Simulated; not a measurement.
Saddle point of CH₆AlFO, closed shell (CH₄AlF ([CH3][AlH][F]) + H₂O → CH₄AlFO ([CH3][Al]([OH])[F]) + H₂; bonds formed: H2–H5; dative contacts that become bonds: Al1–O6; bonds broken: Al1–H2, H5–O6), PBE0-D4/def2-TZVP structure:

```
10
angstrom
Al -0.4790 -0.0214 -0.1781
H -0.4785 1.6863 -0.6352
C 0.3783 -0.4328 1.5022
F -1.9424 -0.6763 -0.6042
H 0.0824 1.1682 -1.3919
O 0.5659 0.0900 -1.7038
H 1.3346 0.0874 1.6038
H -0.2484 -0.1488 2.3519
H 0.5731 -1.5062 1.5893
H 0.2137 -0.2463 -2.5339
```

Energies are electronic, without zero-point energy. Barriers and step energies count from the start structure reached by relaxing down the imaginary mode; all methods use the PBE0-D4 structures, on which another method's saddle can fall below an end. Basis: def2-TZVPP, with def2-QZVPP for the basis limit; cores frozen in the correlated methods. B3LYP uses VWN-RPA correlation. Extrapolation: Hartree–Fock as exp(−7.88 √X), correlation as X^−2.97.

```csv
method,barrier (kcal/mol),step energy (kcal/mol)
SPW92,8.03,-5.89
PBE-D4,11.07,-9.40
BLYP-D4,12.61,-11.92
r2SCAN-D4,12.39,-9.64
B97M-V,16.34,-6.23
PBE0-D4,14.40,-7.81
B3LYP-D4,15.09,-10.26
r2SCAN0-D4,15.10,-8.38
BHLYP-D4,19.06,-8.49
CAM-B3LYP-D4,?,-9.00
wB97X-V,16.81,-8.41
wB97M-V,16.76,-8.83
B2PLYP,?,-10.23
PBE-QIDH,?,-8.00
RPA on PBE,17.20,-8.78
HF,26.80,-7.29
MP2,15.91,-10.68
CCSD,18.97,-8.63
CCSD(T),17.44,-9.03
```

**Question.** Fill in the withheld barriers. (An estimate is asked for; the value comes from the calculation.)

**Answer.** By the calculation: CAM-B3LYP-D4 15.99; B2PLYP 15.87; PBE-QIDH 16.45 kcal/mol. Each is the energy of the saddle less that of the start structure, by the same method.

For comparison, the barrier by CCSD(T) at an estimated basis limit (MP2 extrapolated from triple and quadruple zeta, plus CCSD(T) − MP2 in triple zeta) is 17.24 kcal/mol.

The T1 diagnostic stays at or below 0.012.

The step is the kind of ligand exchange by which a precursor binds to a hydroxyl group, or is hydrolysed, in atomic layer deposition of oxides.

Labels in which every atom is bracketed show which atoms are joined, not bond orders.

For scale, one of the runs: CCSD(T)/def2-TZVPP, 219 basis functions, launched by `dft run in.yaml --threads 4 --pin off --events-out ev --progress --plain --max-ram 9574MiB`. Time: 41 s of wall clock on 4 CPU threads of an Intel Xeon Platinum 8488C; the host was shared. Peak host memory: 3.4 GiB.
